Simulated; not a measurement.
Program: an electronic-structure code.

Input file:

```yaml
crystal:
  periodic: [false, false, false]
  atoms:
    - { symbol: O, position_ang: [-1.766242, 0.229007, -0.272914] }
    - { symbol: Si, position_ang: [-0.126762, 0.510391, -0.193853] }
    - { symbol: As, position_ang: [0.69979, -1.069149, 1.329252] }
    - { symbol: H, position_ang: [-2.271993, 0.766069, -0.908704] }
    - { symbol: H, position_ang: [0.514939, 0.40768, -1.559632] }
    - { symbol: H, position_ang: [0.196896, 1.880945, 0.358102] }
    - { symbol: H, position_ang: [2.125241, -0.629499, 0.951826] }
    - { symbol: H, position_ang: [0.720329, -2.152544, 0.240123] }
basis:
  gaussian: { orbitals: def2-SVP }
hamiltonian:
  xc: lda
neb:
  order_check: false
  images: 7
  f_tol: 0.03
  max_iterations: 8
  initial_path: linear
  final_atoms:
    - { symbol: O, position_ang: [-1.766242, 0.229007, -0.272914] }
    - { symbol: Si, position_ang: [-0.126762, 0.510391, -0.193853] }
    - { symbol: As, position_ang: [0.69979, -1.069149, 1.329252] }
    - { symbol: H, position_ang: [-2.271993, 0.766069, -0.908704] }
    - { symbol: H, position_ang: [0.514939, 0.40768, -1.559632] }
    - { symbol: H, position_ang: [0.196896, 1.880945, 0.358102] }
    - { symbol: H, position_ang: [2.125241, -0.629499, 0.951826] }
    - { symbol: H, position_ang: [0.720329, -2.152544, 0.240123] }
```

Command:

```bash
$ dft run input.yaml --threads 1 --pin off --max-ram 2048MiB --backend cpu --events-out ev --progress --plain --runs-dir out
```

Problem. Does this input run?

Solution. The program refused the input.

```
Error: invalid value for `neb.final_atoms`: is identical to crystal.atoms — the two endpoints must differ for a path to exist
```

Cost: the LDA/def2-SVP path search behind this (8 atoms in its input) lasted 0.02 s of wall time on one thread of AMD EPYC 9R45 (Zen 5). The host was shared, so the time is rough. The program was a development build.
